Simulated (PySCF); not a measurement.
**How exact exchange moves a shielding**

Molecule: `C=CCB[AsH2]`, C3H8AsB.

Molfile (atoms numbered from 1):
```
C3H8AsB
     RDKit          3D

 13 12  0  0  0  0  0  0  0  0999 V2000
   -1.7270    0.7659   -0.4702 C   0  0  0  0  0  0  0  0  0  0  0  0
   -1.3384    0.4210    0.7643 C   0  0  0  0  0  0  0  0  0  0  0  0
    0.0799    0.4757    1.2630 C   0  0  0  0  0  0  0  0  0  0  0  0
    0.5008   -0.9188    0.6840 B   0  0  0  0  0  0  0  0  0  0  0  0
    1.5823   -1.1016   -1.0113 As  0  0  0  0  0  3  0  0  0  0  0  0
   -2.7670    0.6614   -0.7889 H   0  0  0  0  0  0  0  0  0  0  0  0
   -1.0202    1.1758   -1.1994 H   0  0  0  0  0  0  0  0  0  0  0  0
   -2.0787   -0.0116    1.4469 H   0  0  0  0  0  0  0  0  0  0  0  0
    0.6304    1.3338    0.8513 H   0  0  0  0  0  0  0  0  0  0  0  0
    0.1038    0.5124    2.3619 H   0  0  0  0  0  0  0  0  0  0  0  0
    0.0294   -1.9254    1.1626 H   0  0  0  0  0  0  0  0  0  0  0  0
    2.3569   -2.3364   -0.5852 H   0  0  0  0  0  0  0  0  0  0  0  0
    2.6744   -0.1134   -0.6293 H   0  0  0  0  0  0  0  0  0  0  0  0
  1  2  2  0
  2  3  1  0
  3  4  1  0
  4  5  1  0
  1  6  1  0
  1  7  1  0
  2  8  1  0
  3  9  1  0
  3 10  1  0
  4 11  1  0
  5 12  1  0
  5 13  1  0
M  END
```

GIAO shieldings (ppm, equivalent atoms averaged) in PySCF 2.14 on the PBE0-D3(BJ)/def2-SVP geometry, basis pcSseg-1, gas phase, non-relativistic:

| functional | exact exchange (%) | σ(C1) | σ(C3) | σ(B4) | σ(As5) |
| --- | --- | --- | --- | --- | --- |
| BLYP | 0 | 40.4 | 133.1 | 11.3 | 1681.4 |
| BP86 | 0 | 43.7 | 137.5 | 16.7 | 1717.0 |
| PBE | 0 | 43.8 | 137.4 | 15.2 | 1721.0 |
| B3LYP | 20 | 42.9 | 139.5 | 15.4 | 1730.3 |
| mPW1PW91 | 25 | 46.2 | 144.4 | 20.8 | 1770.7 |
| BHandHLYP | 50 | 47.1 | 147.7 | 22.3 | 1796.0 |
| HF | 100 | 56.7 | 160.1 | 37.7 | 1896.6 |

**Question.** Fit each shielding as a line in the percentage of exact exchange.

**Answer.** σ(C1) = 42.0 + 0.14 x (rms 1.5 ppm); σ(C3) = 136.1 + 0.24 x (rms 1.7 ppm); σ(B4) = 13.6 + 0.23 x (rms 2.3 ppm); σ(As5) = 1706.2 + 1.89 x (rms 14.4 ppm). The functionals also differ in their semilocal parts, which the line can't hold; Hartree–Fock has no correlation at all.

**Question.** What does the line predict for PBE0 (25 %), and what does the run give?

**Answer.** σ(C1): 45.5 predicted, 46.9 computed; σ(C3): 142.1 predicted, 144.9 computed; σ(B4): 19.4 predicted, 20.3 computed; σ(As5): 1753.5 predicted, 1779.7 computed ppm.

Run times: 8 timed runs behind this (inputs of 13 atoms) took 7.3 to 24 s of wall time each (median 14 s), on one thread of Arm Neoverse V1 or Arm Neoverse V2. Of these: HF/pcSseg-1 NMR shielding, 7.3 s; mPW1PW91/pcSseg-1 NMR shielding, 11 s; BHandHLYP/pcSseg-1 NMR shielding, 13 s; B3LYP/pcSseg-1 NMR shielding, 15 s; BLYP/pcSseg-1 NMR shielding, 21 s; PBE/pcSseg-1 NMR shielding, 24 s. The times give a sense of scale, and aren't a controlled comparison. The hosts were shared with other jobs, which can slow a run.
